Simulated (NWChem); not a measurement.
System: C2H3NO2Si; SMILES O=C[Si@@H]1OC=N1

```xyz
9

O      0.0489     2.6746     0.0344
C     -0.0869     1.5873     0.5356
Si     0.0499    -0.0091    -0.5242
N      1.1531    -1.2450     0.1113
C      0.0629    -1.8643     0.3923
O     -1.0865    -1.2288     0.0191
H     -0.2747     1.4784     1.6388
H      0.0000     0.2961    -1.9737
H     -0.0507    -2.8353     0.9008
```
Atoms are numbered in this order, from 1.

Results from NWChem. Medium grid unless said otherwise, to which SCAN and Minnesota functionals are sensitive. The geometry was optimised at PBE0/def2-SVP. B3LYP is NWChem's, with the RPA form of VWN correlation. Total energies of different functionals are on different scales.

```tsv
level	energy (Ha)	highest occupied level (eV)	orbital gap (eV)	dipole (D)	relative time
PBE/def2-SVP	-571.9207	-5.93	2.53	1.22	2
B3LYP/def2-SVP	-572.3927	-7.22	4.69	1.29	1
Hartree-Fock/def2-SVP	-570.2532	-11.27	12.99	1.82	1
r2SCAN/def2-SVP	-572.2004	-6.29	3.00	1.34	2
PW6B95/def2-SVP	-572.9674	-7.62	5.39	1.31	2
CAM-B3LYP/def2-SVP	-572.2651	-8.85	7.81	1.34	6
```

Relative times are rough (shared machine, one core).
